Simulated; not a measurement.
Reaction (cleavage of the Si–Si bond): `C[Si](F)([SiH3])S` + `[CH3][Ga]([CH3])[OH]` → `[CH3][Ga]([CH3])[O][SiH3]` + `C[SiH](F)S`

Isolated molecules relaxed with PBE0-D4/def2-TZVP; ΔE leaves out vibrations. CCSD(T)/CBS adds triple-zeta CCSD(T) − MP2 to the extrapolated MP2 energy (def2 sets, frozen cores). Functionals use def2-TZVPP. B3LYP here is the variant with VWN-RPA as its local correlation; programs differ in this. For Ga outer-core shells are correlated without core-valence functions, which leaves a few kJ/mol of doubt a bond. Scalar relativity is left out up to krypton. One conformer a species, not always the lowest.

```tsv
level	ΔE (kcal/mol)
r2SCAN	-24.2
B3LYP	-26.0
SCS-MP2/def2-TZVPP	-29.2
CCSD(T)/def2-TZVPP	-26.4
HF/def2-QZVPP	-34.2
MP2/def2-QZVPP	-27.7
HF/CBS(def2)	-34.3
MP2/CBS(def2)	-27.3
```

(1) What does CCSD(T)/CBS give? (Best estimate.)

Largest T1 diagnostic among the species: 0.013.

## Answers

(1) The program gave: -25.8 kcal/mol. The listed levels differ from it by 1.6, -0.2, -3.4, -0.6, -8.4, -1.9, -8.5, -1.5 kcal/mol.

From PBE to PBE0 (25 % exact exchange), in def2-TZVPP and without D4, ΔE moves by −2.7 kcal/mol. In def2-TZVPP, CCSD(T) changes the Hartree–Fock value by +7.3 kcal/mol (the triples alone add +1.1 kcal/mol) and MP2 changes it by +5.8 kcal/mol.

CCSD(T)/CBS has its own doubt, a few kJ/mol and more with outer-core shells, so smaller differences from it don't rank the levels.

Wall times of runs on species here (9 to 14 atoms): PBE0-D4/def2-TZVPP single point (4 runs), 2.1 to 4.6 s each on 2 to 4 threads, plus one NVIDIA H100 GPU for one of the runs; PBE0-D4/def2-TZVP vibrational analysis (3 runs), 81 s to 2.1 min each on 2 to 4 threads, plus one NVIDIA H100 GPU for one of the runs. They ran on AMD EPYC 7R13 or Arm Neoverse V2 (where recorded). Some hosts and some GPUs were shared, so the times are rough. The program was a development build.
